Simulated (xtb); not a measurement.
FNa, septet, at the geometry of the source list (GFN-xTB shapes and energies of metal compounds can be far from the true ones) (a higher spin typed on purpose: for a closed-shell molecule this is an excited state).

xtb was given this input:
```
$ xtb mol.xyz --gfn 2 --chrg 0 --uhf 6 --json

# file mol.xyz
2

Na    -0.46820000    -0.38610000    -0.63250000
F      0.46820000     0.38610000     0.63250000
```

**Question.** What does this run give for the dipole moment, partial charges in atom order, total energy?

**Answer.** 
dipole moment: 15.77 D
partial charges in atom order: Na1 -2.01, F2 2.01
total energy: -3.2472 Eh

The reversed charges are forced by the input: with six unpaired electrons in GFN2-xTB's small valence basis, electrons have to leave fluorine's 2p shell for sodium's 3s and 3p. This is no realistic picture of an excited state of NaF, whose ground state is a closed-shell Na⁺F⁻ pair.
